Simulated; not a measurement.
`C[CH2][Al]([SH])[O]C` + `[OH][AlH][Cl]` → `C[CH2][Al]([OH])[Cl]` + `C[O][AlH][SH]`  (formal exchange of groups at a C–Al bond)

Calculated with an electronic-structure code (gas phase, PBE0-D4/def2-TZVP geometries, no zero-point term in ΔE). CCSD(T)/CBS is the MP2 limit (def2-TZVPP, def2-QZVPP) plus CCSD(T) − MP2 in def2-TZVPP, frozen cores. This one scheme is used for every species. Functionals use def2-TZVPP. B3LYP here is the variant with VWN-RPA as its local correlation; programs differ in this. One conformer a species, not always the lowest.

```
             level  ΔE (kcal/mol)  difference from CCSD(T)/CBS
            PBE-D4           -0.3                         -0.1
         r2SCAN-D4           -0.3                         -0.1
          B3LYP-D4           -0.2                          0.0
           ωB97X-V           -0.3                         -0.1
           ωB97M-V           -0.3                         -0.1
            B2PLYP           -0.4                         -0.2
               PBE           -0.5                         -0.3
            r2SCAN           -0.4                         -0.2
             B3LYP           -0.6                         -0.4
    MP2/def2-TZVPP           -0.1                          0.1
SCS-MP2/def2-TZVPP           -0.2                          0.0
   CCSD/def2-TZVPP           -0.2                          0.0
CCSD(T)/def2-TZVPP           -0.2                          0.0
    MP2/def2-QZVPP           -0.1                          0.1
SCS-MP2/def2-QZVPP           -0.2                          0.0
    CCSD/CBS(def2)           -0.2                          0.0
       CCSD(T)/CBS           -0.2                            0
```

Largest T1 diagnostic among the species: 0.012.

CCSD(T)/CBS has its own doubt, a few kJ/mol and more with outer-core shells, so smaller differences from it don't rank the levels.

Wall times of runs on species here (5 to 15 atoms): PBE-D4/def2-TZVPP single point (4 runs), 0.75 to 2.4 s each on 2 to 4 threads, plus one NVIDIA H100 GPU for one of the runs; CCSD(T)/def2-QZVPP single point, 3.2 min on 2 threads. They ran on AMD EPYC 7R13 or Arm Neoverse V2 (where recorded). Some hosts and some GPUs were shared with other jobs. The program was a development build.
